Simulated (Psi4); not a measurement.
IZn, doublet, geometry from GFN2-xTB (such geometries of metal compounds can be far from the true shape) (the spin is typed, not shown lowest) (core potentials on I).

Input for Psi4:
```
memory 2 GB

molecule {
0 2
Zn   -0.00000000   -0.00000000   -1.67739996
I     0.00000000    0.00000000    0.94947168
}

set {
  basis def2-tzvp
  reference uks
}

energy('pbe')
print_variables()
```

### Question
Estimate the number of basis functions that PBE/def2-TZVP (Psi4 1.11) returns for this input.

### Answer
98

### Question
What is the computed dipole moment (PBE/def2-TZVP)?

### Answer
2.38 D

### Question
Give the total energy at the level PBE/def2-TZVP.

### Answer
-2076.8476 Eh

These values belong to the state on which the SCF converged, which isn't shown to be the lowest.
